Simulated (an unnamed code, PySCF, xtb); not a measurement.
Pulling on the Sn1–H2 bond in H3NSn (SMILES [NH2][SnH]) (multiplicity 1 held, fragments rigid). Energies count from the point at 1.789 Å.
Geometry at that point (charge 0, multiplicity 1):
```xyz
5

Sn    -0.1193     0.1766     0.2440
H     -0.5727     1.3686    -1.0102
N      0.6764    -1.0557    -1.1574
H      0.7003    -0.8664    -2.1480
H      1.1017    -1.9447    -0.9411
```

Restricted levels (R-, RO-) in cc, def2 and unpolarised 6-31G sets keep to the state of the molecule at rest. Unrestricted levels (U-) break spin symmetry where that is lower. Active spaces are followed from a long bond inwards. Curves can end on different states.

Frozen-core correlation. Filled d and f shells under p-block atoms count as core. Rows in LANL2DZ carry no dispersion term and start afresh at each structure. LANL2DZ brings its own core potentials from Na on.

Run with the unnamed code (Gaussian orbitals); PySCF for LANL2DZ rows; xtb for the GFN methods.  In def2 rows elements past Kr take small-core potentials, without spin–orbit coupling. The GFN methods have no spin term and hold the electronic entropy of 300 K.

| level | energy at R = 5.724 Å (eV) |
|---|---|
| GFN2-xTB | 3.801 |
| U-HF/LANL2DZ | 1.976 |
| U-HF/def2-TZVPP | 2.015 |
| U-PBE/def2-TZVPP | 2.820 |
| U-wB97X-V/def2-TZVPP | [?] |
| R-CCSD/def2-TZVPP | 3.216 |
| SC-NEVPT2 on CASSCF(2,2)/def2-TZVPP | [?] |
| FIC-NEVPT4(SD) on CASSCF(2,2)/def2-TZVPP | 2.834 |
| FIC-MRCISD+Q on CASSCF(2,2)/def2-TZVPP | 2.880 |

R-CCSD ends too high at this distance: that is a failure of coupled cluster on a closed-shell reference once the bond is broken, not the bond's true energy.

### Question
What belongs in the gaps?

### Answer

- U-wB97X-V/def2-TZVPP, energy at R = 5.724 Å (eV): 2.955
- SC-NEVPT2 on CASSCF(2,2)/def2-TZVPP, energy at R = 5.724 Å (eV): 2.707

Doubts at one or more of the structures used: a spin-contaminated determinant (U-HF/LANL2DZ, U-HF/def2-TZVPP, U-PBE/def2-TZVPP, U-wB97X-V/def2-TZVPP); other coupled-cluster roots lie near (R-CCSD/def2-TZVPP); T1 above 0.05 (R-CCSD/def2-TZVPP); a restricted determinant that unrestricted orbitals would lower (R-CCSD/def2-TZVPP).

The unnamed code is a first-principles code.
